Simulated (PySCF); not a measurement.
Cards and structures have been mixed up. Pair them.

Structures:
1. `BCBP` (CH7B2P)
2. `[SiH3]O[C@H]1C=C[CH2][GeH2]1` (C4H10GeOSi)
3. `[SiH2](N[SiH3])P[SiH3]` (H10NPSi3)
4. `C=C[C@]12C[C@](B(O)O)(C1)C2` (C7H11BO2)
5. `CC#[C][GeH2][GeH2][SiH3]` (C3H10Ge2Si)
6. `N#C[SiH2]N[SiH2]C1CCCC1` (C6H14N2Si2)

Card P (geometry PBE0-D3(BJ)/def2-SVP):
* Rotational constants A, B, C: 2.912, 0.868, 0.701 GHz
* Static isotropic polarisability (CAM-B3LYP/def2-SVPD): 105.9 au
* Lowest singlet excitation (TDDFT CAM-B3LYP/def2-SVPD): 6.30 eV (197 nm, f = 0.020)
* Point group: C1
* Lowest triplet excitation (Tamm–Dancoff) (TDA CAM-B3LYP/def2-SVPD): 4.28 eV

Card Q (geometry PBE0-D3(BJ)/def2-SVP):
* Rotational constants A, B, C: 1.548, 0.590, 0.483 GHz
* Static isotropic polarisability (wB97X-D/def2-SVPD): 126.8 au
* Vertical ionisation energy (ΔSCF wB97X-D/def2-SVPD): 9.56 eV
* Lowest triplet excitation (Tamm–Dancoff) (TDA wB97X-D/def2-SVPD): 5.81 eV
* Dipole moment (wB97X-D/def2-SVPD): 3.10 D
* Point group: C1
* 13C chemical shifts (computed TMS as zero) by class (GIAO PBE0/pcSseg-1): 128.1 (1 C), 28.9 (2 C), 28.4 (1 C), 24.6 (2 C) ppm

Card R (geometry PBE0-D3(BJ)/def2-SVP):
* Rotational constants A, B, C: 6.260, 0.647, 0.616 GHz
* Static isotropic polarisability (PBE0/def2-SVPD): 122.5 au
* Strongest line among the 10 lowest singlet transitions (TDDFT PBE0/def2-SVPD): S5 at 6.52 eV (190 nm, f = 0.147)
* Lowest singlet excitation (TDDFT PBE0/def2-SVPD): 5.76 eV (215 nm, f = 0.001)
* Lowest triplet excitation (Tamm–Dancoff) (TDA PBE0/def2-SVPD): 5.29 eV
* Point group: C1

Card S (geometry PBE0-D3(BJ)/def2-SVP):
* Rotational constants A, B, C: 15.543, 2.584, 2.528 GHz
* Dipole moment (PBE0-D3(BJ)/def2-SVP): 1.54 D
* Point group: C1

Card T (geometry PBE0-D3(BJ)/def2-SVP):
* Rotational constants A, B, C: 1.335, 0.783, 0.530 GHz
* Static isotropic polarisability (wB97X-D/def2-SVPD): 132.9 au
* Strongest line among the 10 lowest singlet transitions (TDDFT wB97X-D/def2-SVPD): S4 at 6.64 eV (187 nm, f = 0.181)
* Point group: C1
* HOMO energy (wB97X-D/def2-SVPD): -9.01 eV
* 13C chemical shifts (computed TMS as zero) by class (GIAO CAM-B3LYP/pcSseg-1): 116.2 (1 C), 80.1 (1 C), 4.5 (1 C) ppm
* Isotropic shieldings of nuclei other than C and H, by class (GIAO CAM-B3LYP/pcSseg-1): 443 (1 Si), 1582 (1 Ge), 1661 (1 Ge) ppm

Card U (geometry PBE0-D3(BJ)/def2-SVP):
- Rotational constants A, B, C: 3.516, 0.731, 0.672 GHz
- Static isotropic polarisability (PBE0/def2-SVPD): 100.1 au
- Lowest triplet excitation (Tamm–Dancoff) (TDA PBE0/def2-SVPD): 4.23 eV
- Isotropic shieldings of nuclei other than C and H, by class (GIAO CAM-B3LYP/pcSseg-1): 69 (1 B), 211 (2 O) ppm
- Lowest singlet excitation (TDDFT PBE0/def2-SVPD): 6.63 eV (187 nm, f = 0.000)
- Dipole moment (PBE0/def2-SVPD): 2.78 D
- HOMO energy (PBE0/def2-SVPD): -7.56 eV

Each SMILES stands for a single optimised conformer of the isolated species, non-relativistic unless stated. Electronic properties by PySCF. NMR classes are plain means over equivalent atoms (diastereotopic ones count apart unless rotation or inversion swaps them), as if these changed places fast.

Q: Which card belongs to which structure?

A: P = 2, Q = 6, R = 3, S = 1, T = 5, U = 4. What ties each card to its structure:
- 1 (card S), CH7B2P, monoisotopic mass 72.0 u, 4 heavy atoms: an asymmetric top with C = 2.528 GHz, the highest such constant on the cards; dipole 1.54 D.
- 2 (card P), C4H10GeOSi, monoisotopic mass 176.0 u, 7 heavy atoms: an asymmetric top with C = 0.701 GHz; polarisability 105.9 au for 88 electrons.
- 3 (card R), H10NPSi3, monoisotopic mass 139.0 u, 5 heavy atoms: an asymmetric top with C = 0.616 GHz; polarisability 122.5 au for 74 electrons.
- 4 (card U), C7H11BO2, monoisotopic mass 138.1 u, 10 heavy atoms: an asymmetric top with C = 0.672 GHz; polarisability 100.1 au for 74 electrons; dipole 2.78 D.
- 5 (card T), C3H10Ge2Si, monoisotopic mass 221.9 u, 6 heavy atoms: 3 C in 3 classes; the least shielded carbon (116.2 ppm) is an alkyne carbon; an asymmetric top with C = 0.530 GHz; polarisability 132.9 au for 106 electrons. NMR values of atoms bound to Ge lack the spin–orbit term that these neighbours bring.
- 6 (card Q), C6H14N2Si2, monoisotopic mass 170.1 u, 10 heavy atoms: 6 C in 4 classes; the least shielded carbon (128.1 ppm) is a cyano carbon; an asymmetric top with C = 0.483 GHz, the lowest such constant on the cards; polarisability 126.8 au for 92 electrons; dipole 3.10 D.

Wall time of the runs: CAM-B3LYP/pcSseg-1 NMR shielding (2 runs, 16 to 21 atoms), 59 to 77 s each; PBE0/pcSseg-1 NMR shielding (24 atoms), 2 min; TDDFT PBE0/def2-SVPD (2 runs, 15 to 21 atoms), 86 s to 5.4 min each; PBE0-D3(BJ)/def2-SVP geometry optimisation (6 runs, 11 to 24 atoms), 18 s to 20 min each; TDDFT CAM-B3LYP/def2-SVPD (17 atoms), 11 min; TDDFT wB97X-D/def2-SVPD (2 runs, 16 to 24 atoms), 7.5 to 14 min each. They ran on one thread of various Arm Neoverse and Intel Xeon processors. The times give a sense of scale, and aren't a controlled comparison. The hosts were shared with other jobs, which can slow a run.
